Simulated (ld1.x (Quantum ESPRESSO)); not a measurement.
Logarithmic derivatives: Ir (Z = 77), PAW

```json
{
 "Element": "iridium",
 "Generator": "ld1.x (Quantum ESPRESSO) 7.5",
 "Type": "PAW",
 "Functional": "LDA (PZ)",
 "Relativity": "scalar-relativistic",
 "Frozen core": "[Kr] 4d10 4f14 5s2",
 "Valence charge": "15",
 "Reference configuration": "5p6 5d7 6s2 6p0",
 "Partial waves": "6s (bound): rcut 2.10, rcutus 2.25 bohr; 6s channel at 0.15 Ry: rcut 2.10, rcutus 2.25 bohr; 5p (bound): rcut 1.75, rcutus 2.10 bohr; 6p (bound, empty): rcut 1.75, rcutus 2.10 bohr; 5d (bound): rcut 2.20, rcutus 2.35 bohr; 5d channel at 0.2 Ry: rcut 2.20, rcutus 2.35 bohr",
 "Local potential": "all-electron potential smoothed inside 1.90 bohr (lloc = -1)",
 "Core correction": "Bessel-smoothed model core, default radius (core density twice the valence density)",
 "Augmentation charge": "PSQ, inside the norm-conserving radii"
}
```

The phase is arctan(r·u′/u) with u = r·R(r), unwrapped; energies in Ry, scanned from -6 to 5 Ry. A pole is an energy at which the radial function vanishes at the test radius. The pseudo phase is shifted by a multiple of π to meet the all-electron one at the reference energy, and phase errors are pseudo minus all-electron; the curves can meet again beyond the range given. Levels narrower than the energy grid can be missing from the lists of poles.

```csv
channel,radius (bohr),reference energy (Ry),"poles, all-electron","poles, pseudo",unbroken range about the reference energy with phases within 0.05 rad,phase error 1 Ry above the reference energy (rad)
s,2.55,-0.48,1.92,"-3.32, 1.91",-3.3 to 4.7,-0.000
p,2.55,-0.10,"-3.98, 3.72","-3.98, 1.59",-0.2 to 0.1,-0.538
d,2.55,-0.54,-0.07,"-0.07, 4.79",below 2.2,-0.000
```

Note: ghost state, extra bound levels that the all-electron valence spectrum of the same l lacks: s at -44.1 eV (p not tested). A true bound ghost makes a file unfit for plane-wave use. Its overlap operator is not positive definite in a basis up to 400 Ry (lowest eigenvalue p -51.30), so the file is unfit for use: the generalised eigenproblem breaks down once the basis is large enough, and its test numbers describe a broken file.

Phases in the p channel:

```csv
E (Ry),all-electron,pseudo
-6.00,1.394,1.397
-5.48,1.381,1.385
-4.96,1.362,1.367
-4.44,1.312,1.320
-3.92,-1.644,-1.640
-3.40,-1.762,-1.753
-2.88,-1.797,-1.786
-2.36,-1.831,-1.815
-1.84,-1.873,-1.850
-1.32,-1.933,-1.901
-0.80,-2.030,-1.986
-0.28,-2.220,-2.158
0.24,-2.689,-2.887
0.76,-3.634,-4.233
1.28,-4.222,-4.614
1.80,-4.453,-4.761
2.32,-4.567,-4.859
2.84,-4.637,-4.952
3.36,-4.685,-5.072
3.88,-4.724,-5.266
4.40,-4.757,-5.666
4.92,-4.789,-6.434
```

The calculation behind this took 4.2 s (wall time) on one thread (processor not recorded).
